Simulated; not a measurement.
Reactions of C2H3AlO (`C=[C]1[O][AlH]1`).

Calculated with an electronic-structure code (gas phase, PBE0-D4/def2-TZVP geometries, no zero-point term in ΔE). CCSD(T)/CBS is the MP2 limit (def2-TZVPP, def2-QZVPP) plus CCSD(T) − MP2 in def2-TZVPP, frozen cores. This one scheme is used for every species, atoms too. DFT in def2-TZVPP. No spin–orbit coupling; open shells (•) take unrestricted orbitals. Spin–orbit coupling would lower the free atoms: a little for Al, C, O. One conformer a species, not always the lowest.

```
                                                                           reaction  CCSD(T)/CBS(def2) (kcal/mol)
                                         `C=[C]1[O][AlH]1` → Al• + 2 C• + 3 H• + O•                         634.5
                                            `C=[C]1[O][AlH]1` → `O=[C]1[CH2][AlH]1`                             ?
                                               `C=[C]1[O][AlH]1` → `C#[C][AlH][OH]`                         -39.2
`C=[C]1[O][AlH]1` + `C=N[SiH]([SiH3])Cl` → `C=[N][Al]1[O][C]1=C` + `[SiH3][SiH2]Cl`                          -1.9
```

(1) Fill in the missing values. (Best estimate.)

Largest T1 diagnostic: 0.021, for `O=[C]1[CH2][AlH]1`.

Results:

(1) Computed: `C=[C]1[O][AlH]1` → `O=[C]1[CH2][AlH]1`: +23.3 kcal/mol.

Wall-clock times of runs on species here (7 to 11 atoms): PBE0-D4/def2-TZVPP single point (6 runs), 1.6 to 3.9 s each; PBE0-D4/def2-TZVP vibrational analysis (5 runs), 60 s to 2.2 min each. They ran on 2 to 4 threads of various Arm Neoverse and Intel Xeon processors (where recorded). Some hosts were shared, so the times are rough. The program was a development build.
